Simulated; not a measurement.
A set of 12 reactions (ligand exchange), with CCSD(T)/CBS values in kJ/mol:

```tsv
reaction	ΔE
`CCB(O)Br` + CH₃OH → `COB(O)Br` + `CC`	-129.4
`O[SiH](I)[SiH2]F` + `[SiH3]P` → `F[SiH2]P[SiH3]` + `O[SiH2]I`	-38.0
`[OH][InH][CH2][SiH3]` + HBr → `[OH][InH][Br]` + `C[SiH3]`	-141.5
`C#CBCO` + `C=N` → `C#CBN=C` + CH₃OH	-96.8
`[SiH3][SbH2]` + CH₃SH → `C[S][SbH2]` + SiH₄	-8.6
`N[SiH2][CH2][GeH3]` + H–F → `N[SiH2]F` + `[CH3][GeH3]`	-147.9
`[BH2][GeH2][BH]N` + H–F → `[BH2][GeH2][F]` + `BN`	-47.4
`C[NH][SnH2][CH]=O` + CH₃OH → `C[NH][SnH2][O]C` + `C=O`	-53.9
`CO[SiH2][SiH2]N` + CH₃NH₂ → `CN[SiH2]OC` + `N[SiH3]`	-80.7
`F[SiH2]C[SiH2]Cl` + NH₃ → `N[SiH2]C[SiH2]Cl` + H–F	85.9
`CB[SiH](O)Cl` + HBr → `O[SiH](Cl)Br` + `BC`	-119.9
`[CH3][Mg][OH]` + HBr → `[CH3][Mg][Br]` + H₂O	-93.4
```

Calculated with an electronic-structure code (gas phase, PBE0-D4/def2-TZVP geometries, no zero-point term in ΔE). CCSD(T)/CBS is the MP2 limit (def2-TZVPP, def2-QZVPP) plus CCSD(T) − MP2 in def2-TZVPP, frozen cores. This one scheme is used for every species. DFT in def2-TZVPP. def2 core potentials past Kr. For Br, Ge, I, In, Mg, Sb, Sn outer-core shells are correlated without core-valence functions, which leaves a few kJ/mol of doubt a bond. Scalar relativity is left out up to krypton. One conformer a species, not always the lowest.

(1) Give the mean, mean absolute and largest difference (level minus CCSD(T)/CBS, kJ/mol) for: r2SCAN-D4, ωB97X-V, ωB97M-V, PBE, PBE0, HF/def2-TZVPP, MP2/def2-TZVPP, CCSD/def2-TZVPP, HF/def2-QZVPP, MP2/def2-QZVPP, SCS-MP2/def2-QZVPP, HF/CBS(def2), MP2/CBS(def2), CCSD/CBS(def2). (An estimate is asked.)

The largest T1 diagnostic in the set is 0.016, for `C#CBN=C` (customary mark 0.02).

CCSD(T)/CBS is a level of theory with its own doubt, and the functionals carry their triple-zeta basis error, so these figures describe this set and don't rank the functionals.

Answers

(1) The calculation gave: 
```tsv
level	mean	mean absolute	largest
r2SCAN-D4	-1.5	5.3	-9.3
ωB97X-V	-1.4	4.5	-18.6
ωB97M-V	-2.2	3.8	-14.4
PBE	3.9	7.0	18.9
PBE0	1.2	6.1	13.2
HF/def2-TZVPP	-13.4	17.1	-47.4
MP2/def2-TZVPP	-2.5	3.3	-8.7
CCSD/def2-TZVPP	-0.4	3.2	-9.7
HF/def2-QZVPP	-14.0	17.8	-50.2
MP2/def2-QZVPP	-3.1	3.6	-9.5
SCS-MP2/def2-QZVPP	-4.5	5.6	-15.1
HF/CBS(def2)	-14.1	17.9	-50.6
MP2/CBS(def2)	-3.2	3.7	-11.8
CCSD/CBS(def2)	-1.1	2.0	-4.6
```

Wall-clock times of runs on species here (2 to 14 atoms): PBE0-D4/def2-TZVPP single point (42 runs), 0.15 to 14 s each on 2 to 4 threads, plus one NVIDIA H100 GPU for 2 of the runs; wB97X-V/def2-TZVPP single point (42 runs), 0.4 to 16 s each on 2 to 4 threads, plus one NVIDIA H100 GPU for 2 of the runs; PBE0-D4/def2-TZVP relaxation (42 runs), 0.76 s to 4.6 min each on 2 to 4 threads, plus one NVIDIA H100 GPU for 2 of the runs; PBE0-D4/def2-TZVP vibrational analysis (34 runs), 0.8 s to 3.9 min each on 2 to 4 threads. They ran on various AMD EPYC, Arm Neoverse and Intel Xeon processors (where recorded). Some hosts and some GPUs were shared with other jobs. The program was a development build.
